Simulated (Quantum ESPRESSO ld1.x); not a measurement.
The run below uses ld1.x (Quantum ESPRESSO 7.5).

```
 &input
    zed=92.0,
    iswitch=1,
    rel=1,
    dft='SLA-VWN',
    config='[Hg] 5f3 6p5 6d1 7s2 6f1',
    verbosity='high',
    prefix='ld1',
    max_out_wfc=37,
    file_charge='ld1.rho',
 /
```

Command: `OMP_NUM_THREADS=1 ld1.x < ld1.in > ld1.out`

Output:

```
     Program LD1 v.7.5 starts

     --------------------------- All-electron run ----------------------------

     scalar relativistic calculation

     atomic number is 92.00
     dft =SLA-VWN   lsd =0 sic =0 latt =0  beta=0.20 tr2=1.0E-14
     Exchange-correlation= SLA-VWN
                           (   1   2   0   0   0   0   0)
     mesh =2141 r(mesh) =  99.30654 a.u. xmin = -8.00 dx = 0.00800
     1 Ry =  13.60569312 eV, c = 137.03599908

     n l     nl                  e(Ry)          e(Ha)          e(eV)
     1 0     1S 1( 2.00)   -8528.282488829   -4264.141244415-116033.1944092
     2 0     2S 1( 2.00)   -1595.158349719    -797.579174859 -21703.2349889
     2 1     2P 1( 6.00)   -1324.951486322    -662.475743161 -18026.8833257
     3 0     3S 1( 2.00)    -403.173806891    -201.586903445  -5485.4590918
     3 1     3P 1( 6.00)    -328.216904474    -164.108452237  -4465.6184801
     4 0     4S 1( 2.00)    -103.128447873     -51.564223937  -1403.1340140
     4 1     4P 1( 6.00)     -78.653070288     -39.326535144  -1070.1295375
     3 2     3D 1(10.00)    -263.324707074    -131.662353537  -3582.7151562
     5 0     5S 1( 2.00)     -23.414498167     -11.707249084   -318.5704767
     5 1     5P 1( 6.00)     -15.827718723      -7.913859361   -215.3470838
     4 2     4D 1(10.00)     -54.085830906     -27.042915453   -735.8752176
     6 0     6S 1( 2.00)      -4.105113860      -2.052556930    -55.8529194
     5 2     5D 1(10.00)      -7.876350632      -3.938175316   -107.1632096
     4 3     4F 1(14.00)     -28.025721002     -14.012860501   -381.3093595
     5 3     5F 1( 3.00)      -0.818923142      -0.409461571    -11.1420170
     6 1     6P 1( 5.00)      -2.251450683      -1.125725341    -30.6325471
     6 2     6D 1( 1.00)      -0.588266376      -0.294133188     -8.0037718
     7 0     7S 1( 2.00)      -0.648269066      -0.324134533     -8.8201500
     6 3     6F 1( 1.00)      -0.031175201      -0.015587600     -0.4241602

     final scf error:  3.5E-15 reached in  42 iterations

     Etot =  -55928.308241 Ry,  -27964.154120 Ha, -760943.398810 eV

     Ekin =   65846.522788 Ry,   32923.261394 Ha,  895887.582263 eV
     Encl = -141626.744514 Ry,  -70813.372257 Ha,-1926930.023872 eV
     Eh   =   20767.339821 Ry,   10383.669910 Ha,  282554.052579 eV
     Exc  =    -915.426334 Ry,    -457.713167 Ha,  -12455.009781 eV

     normalization and overlap integrals

     s(1S/1S) =  1.000000  <r> =   0.0136  <r2> =    0.0003  r(max) =   0.0081
     s(1S/2S) = -0.054186
     s(1S/3S) = -0.023680
     s(1S/4S) = -0.012033
     s(1S/5S) = -0.006052
     s(1S/6S) = -0.002734
     s(1S/7S) = -0.001041
     s(2S/2S) =  1.000000  <r> =   0.0573  <r2> =    0.0039  r(max) =   0.0481
     s(2S/3S) = -0.015602
     s(2S/4S) = -0.007536
     s(2S/5S) = -0.003745
     s(2S/6S) = -0.001687
     s(2S/7S) = -0.000642
     s(2P/2P) =  1.000000  <r> =   0.0534  <r2> =    0.0035  r(max) =   0.0413
     s(2P/3P) = -0.011750
     s(2P/4P) = -0.005410
     s(2P/5P) = -0.002572
     s(2P/6P) = -0.001047
     s(3S/3S) =  1.000000  <r> =   0.1479  <r2> =    0.0250  r(max) =   0.1362
     s(3S/4S) = -0.005599
     s(3S/5S) = -0.002672
     s(3S/6S) = -0.001194
     s(3S/7S) = -0.000453
     s(3P/3P) =  1.000000  <r> =   0.1522  <r2> =    0.0269  r(max) =   0.1395
     s(3P/4P) = -0.004593
     s(3P/5P) = -0.002097
     s(3P/6P) = -0.000847
     s(4S/4S) =  1.000000  <r> =   0.3203  <r2> =    0.1157  r(max) =   0.3055
     s(4S/5S) = -0.001955
     s(4S/6S) = -0.000850
     s(4S/7S) = -0.000322
     s(4P/4P) =  1.000000  <r> =   0.3452  <r2> =    0.1353  r(max) =   0.3257
     s(4P/5P) = -0.001569
     s(4P/6P) = -0.000619
     s(3D/3D) =  1.000000  <r> =   0.1384  <r2> =    0.0224  r(max) =   0.1142
     s(3D/4D) = -0.003378
     s(3D/5D) = -0.001362
     s(3D/6D) = -0.000397
     s(5S/5S) =  1.000000  <r> =   0.6664  <r2> =    0.4964  r(max) =   0.6327
     s(5S/6S) = -0.000563
     s(5S/7S) = -0.000210
     s(5P/5P) =  1.000000  <r> =   0.7511  <r2> =    0.6331  r(max) =   0.7020
     s(5P/6P) = -0.000401
     s(4D/4D) =  1.000000  <r> =   0.3582  <r2> =    0.1476  r(max) =   0.3283
     s(4D/5D) = -0.001137
     s(4D/6D) = -0.000325
     s(6S/6S) =  1.000000  <r> =   1.4591  <r2> =    2.3754  r(max) =   1.3421
     s(6S/7S) = -0.000117
     s(5D/5D) =  1.000000  <r> =   0.8829  <r2> =    0.8852  r(max) =   0.7979
     s(5D/6D) = -0.000202
     s(4F/4F) =  1.000000  <r> =   0.3547  <r2> =    0.1473  r(max) =   0.2843
     s(4F/5F) = -0.000548
     s(4F/6F) = -0.000015
     s(5F/5F) =  1.000000  <r> =   1.4159  <r2> =    2.4542  r(max) =   1.0557
     s(5F/6F) = -0.000007
     s(6P/6P) =  1.000000  <r> =   1.7865  <r2> =    3.5838  r(max) =   1.6003
     s(6D/6D) =  1.000000  <r> =   2.7597  <r2> =    8.7772  r(max) =   2.2574
     s(7S/7S) =  1.000000  <r> =   3.5816  <r2> =   14.3278  r(max) =   3.2098
     s(6F/6F) =  1.000000  <r> =  16.3735  <r2> =  297.5336  r(max) =  15.3976

     ------------------------ End of All-electron run ------------------------
```

Run on one thread of a shared host, so times are rough (Intel(R) Xeon(R) Processor @ 2.60GHz): 0.9 s of CPU time, 0.93 s wall, 42 iterations on 2141 mesh points.
